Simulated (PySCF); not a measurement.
**Rn+: ionisation energy**

Rn+ [Xe] 4f14 5d10 6s2 6p5 (2P) → Rn(2+) [Xe] 4f14 5d10 6s2 6p4 (3P), as a difference of total energies. All numbers are calculated (PySCF 2.14, the spin-free X2C one-electron Hamiltonian (Gaussian nucleus), in aug-cc-pwCVTZ-DK3 (11s10p8d5f1g, 125 functions)). Correlated levels: valence: [Xe] 4f14 5d10 frozen. The calculations carry no spin-orbit coupling.

| method | ionisation energy (eV) |
| --- | --- |
| UHF | 18.837 |
| MP2 (valence) | 19.550 |
| SCS-MP2 (valence) | 19.560 |
| CCSD (valence) | 19.588 |
| CCSD(T) (valence) | 19.621 |

Q: How much does correlation contribute at CCSD(T) (valence)?

A: 19.621 − (18.837) = 0.784 eV, measured against UHF.

Spin-orbit coupling is strong in these open shells (close to jj coupling). The scalar numbers leave it out and a first-order estimate fails, so it can dominate the gap to the real levels.

Errors of the correlated levels include the incompleteness of this basis and the frozen core.

For comparison: 18.99 ± 0.06 eV (theoretical estimate listed by NIST; NIST Atomic Spectra Database, ionization energies).
